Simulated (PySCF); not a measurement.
**Dipole moment and polarisability of `C#C[SiH2]C[SiH3]`**

Species: C₃H₈Si₂.
Cartesian coordinates in Å at the GFN2-xTB level; atoms count from 1:
```
atom  x, y, z in Å
C1     2.3239    1.7946    0.4547
C2     1.7988    0.7133    0.4542
Si3    0.9832   -0.9477    0.4215
C4    -0.5242   -0.8381   -0.7331
Si5   -1.9217    0.3100   -0.1540
H6     2.7829    2.7418    0.4568
H7     1.9609   -1.9213   -0.0904
H8     0.5788   -1.3039    1.7872
H9    -0.1877   -0.5096   -1.7175
H10   -0.9295   -1.8412   -0.8730
H11   -3.0245    0.2593   -1.1211
H12   -2.4162   -0.1410    1.1499
H13   -1.4290    1.6843   -0.0529
```

Level: CAM-B3LYP/def2-SVPD (PySCF), static field, nuclei fixed, core orbitals frozen in the response. The polarisability tensor in these axes (au):

```
x   94.92  5.83  4.17
y    5.83 91.99  0.83
z    4.17  0.83 72.78
```

Problem. Give the principal values, the mean and the anisotropy Δα = √{½[(α1 − α2)² + (α2 − α3)² + (α1 − α3)²]}.

Solution. Principal values 72.02, 87.66 and 100.00 au; mean 86.56 au = 12.83 Å³ = 14.27 × 10⁻⁴⁰ C²·m²/J; Δα = 24.29 au (28 % of the mean).

Problem. What is the dipole moment, and where does it point?

Solution. (0.01, -0.11, -0.54) D, 0.55 D in size, pointing from the negative to the positive side. Measured along this direction, the outermost atoms are H8 at the negative end and H9 at the positive end.

Problem. Find the Langevin capture rate constant for H3O+ (19.018 u) meeting this molecule (100.016 u), k = 2.342 × 10⁻⁹ cm³/s × √(α in Å³ / reduced mass in u).

Solution. The reduced mass is 15.98 u, so k = 2.10 × 10⁻⁹ cm³/s. The formula leaves out the permanent dipole, which adds to the capture rate.

Problem. Directions of the eigenvectors, and the extent of the frame along each?

Solution. Largest value along (0.79, 0.59, 0.14), where the nuclei span 6.30 Å; middle along (-0.58, 0.81, -0.12), 4.87 Å; least along (-0.18, 0.01, 0.98), 3.30 Å. The response follows the extents in order.

Problem. Traceless (Buckingham) quadrupole moment about the centre of nuclear charge: eigenvalues?

Solution. -5.66, -2.26, 7.92 D·Å. The values depend on the origin, since the dipole doesn't vanish. The electronic extent ⟨r²⟩ about the same centre is 912 bohr², a root-mean-square distance of 2.17 Å for the 54 electrons.

Isolated species at its GFN2-xTB geometry (one conformer only).

These values come from a run that also computed excited states. On Intel Xeon Platinum 8488C, one thread, on a shared host, this took 29 s (with the writing of density and orbital grids) and 0.75 GiB of memory at its peak.
